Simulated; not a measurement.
A set of 12 reactions (ligand exchange), with CCSD(T)/CBS values in kJ/mol:

```json
{"reaction": "`FBBF` + `[OH][GeH3]` → `FB[O][GeH3]` + `BF`", "ΔE": "-196.8"}
{"reaction": "`N[SiH2]N[SiH](N)O` + H₂Se → `N[SiH2][SeH]` + `N[SiH](N)O`", "ΔE": "9.8"}
{"reaction": "`CCBSC` + CH₃NH₂ → `CCBNC` + CH₃SH", "ΔE": "-50.2"}
{"reaction": "`[SiH3][SiH2][NH][GeH3]` + `[SiH3]P` → `[SiH3]P[SiH3]` + `[SiH3][NH][GeH3]`", "ΔE": "-30.8"}
{"reaction": "`F[SiH2][GeH2][SiH3]` + `[AlH2][O]CS` → `[AlH2][O]CS[SiH3]` + `F[SiH2][GeH3]`", "ΔE": "-33.1"}
{"reaction": "`C=N[SiH](C)[SiH3]` + `S[CH2][GeH3]` → `[SiH3]S[CH2][GeH3]` + `C=N[SiH2]C`", "ΔE": "-60.9"}
{"reaction": "`[CH3][Al]([CH3])[NH2]` + H₂S → `[CH3][Al]([NH2])[SH]` + CH₄", "ΔE": "-123.2"}
{"reaction": "`C[SiH2]C1N=CO1` + `CN[SiH3]` → `C[SiH2]N(C)[SiH3]` + `C1=NCO1`", "ΔE": "-63.9"}
{"reaction": "`O[SiH](F)[O][GeH3]` + CH₃OH → `CO[SiH](F)[O][GeH3]` + H₂O", "ΔE": "-3.8"}
{"reaction": "`[Li-]1[O]C=CC=[O+]1` + CH₃OH → `[Li][O]C` + `O=C/C=C\\O`", "ΔE": "152.7"}
{"reaction": "`CC[BH][GeH3]` + CH₃NH₂ → `CN[BH][GeH3]` + `CC`", "ΔE": "-159.2"}
{"reaction": "`[SiH3][GaH][SH]` + `BS` → `B[S][GaH][SiH3]` + H₂S", "ΔE": "15.1"}
```

Isolated molecules relaxed with PBE0-D4/def2-TZVP; ΔE leaves out vibrations. CBS: MP2 limit from def2 TZ/QZ plus the TZ coupled-cluster correction, frozen cores. This one scheme is used for every species. Functionals use def2-TZVPP. B3LYP here is the variant with VWN-RPA as its local correlation; programs differ in this. For Ga, Ge, Li, Se outer-core shells are correlated without core-valence functions, which leaves a few kJ/mol of doubt a bond. Scalar relativity is left out up to krypton. Each species was taken in one conformer, which may not be the lowest. Close contacts that the SMILES don't draw, and that count in the energies: S···Al 2.54 Å in `[AlH2][O]CS`; S···Al 2.50 Å in `[AlH2][O]CS[SiH3]`.

Problem. Give the mean, mean absolute and largest difference (level minus CCSD(T)/CBS, kJ/mol) for: r2SCAN-D4, PBE0-D4, ωB97X-V, r2SCAN, PBE0, B3LYP, HF/def2-TZVPP, SCS-MP2/def2-TZVPP, CCSD/def2-TZVPP, CCSD(T)/def2-TZVPP, HF/def2-QZVPP, MP2/def2-QZVPP, SCS-MP2/def2-QZVPP, CCSD/CBS(def2). (An estimate is asked.)

Solution. The program gave:
```csv
level,mean,mean absolute,largest
r2SCAN-D4,1.3,2.5,5.4
PBE0-D4,2.8,3.4,9.1
ωB97X-V,2.1,2.3,3.6
r2SCAN,1.5,2.9,6.4
PBE0,3.4,4.9,-8.0
B3LYP,2.4,4.9,8.0
HF/def2-TZVPP,0.3,7.9,31.7
SCS-MP2/def2-TZVPP,-1.9,3.1,-7.5
CCSD/def2-TZVPP,1.2,2.8,5.9
CCSD(T)/def2-TZVPP,0.7,2.2,6.0
HF/def2-QZVPP,-0.1,7.9,30.9
MP2/def2-QZVPP,-3.4,3.7,-8.7
SCS-MP2/def2-QZVPP,-2.4,2.9,-8.2
CCSD/CBS(def2),0.5,1.4,4.6
```

The largest T1 diagnostic in the set is 0.018, for `O=C/C=C\O` (customary mark 0.02).

CCSD(T)/CBS is a level of theory with its own doubt, and the functionals carry their triple-zeta basis error, so these figures describe this set and don't rank the functionals.

Wall-clock times of runs on species here (3 to 16 atoms): PBE0-D4/def2-TZVPP single point (45 runs), 0.2 to 7 s each on 2 to 4 threads, plus one NVIDIA H100 GPU for 3 of the runs; wB97X-V/def2-TZVPP single point (45 runs), 0.45 to 18 s each on 2 to 4 threads, plus one NVIDIA H100 GPU for 3 of the runs; PBE0-D4/def2-TZVP relaxation (45 runs), 0.6 s to 3.3 min each on 2 to 4 threads, plus one NVIDIA H100 GPU for 4 of the runs; PBE0-D4/def2-TZVP vibrational analysis (37 runs), 0.8 s to 9.8 min each on 2 to 4 threads, plus one NVIDIA H100 GPU for 3 of the runs. They ran on various AMD EPYC, Arm Neoverse and Intel Xeon processors (where recorded). Some hosts and some GPUs were shared, so the times are rough. The program was a development build.
